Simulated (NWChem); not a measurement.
|  | SMILES | formula | geometry optimised at |
|---|---|---|---|
| A | Br[Te]C | CH3BrTe | PBE0/def2-SVP |
| B | [CH3][Zn][Br] | CH3BrZn | PBE0/def2-SVP |
| C | [NH2][Be][O][SiH3] | BeSiNH5O | PBE0/def2-SVP |
| D | [NH2][Zn][O][SiH3] | ZnSiNH5O | PBE0/def2-SVP |

### Question
Rank by lowest singlet excitation energy, lowest first, as NWChem gives it at CAM-B3LYP/def2-SVPD, TDA; def2 core potentials past Kr. Flexible species stand in one conformer each, which need not be the lowest.

### Answer
A (2.24 eV), D (5.23 eV), C (5.78 eV), B (6.37 eV)
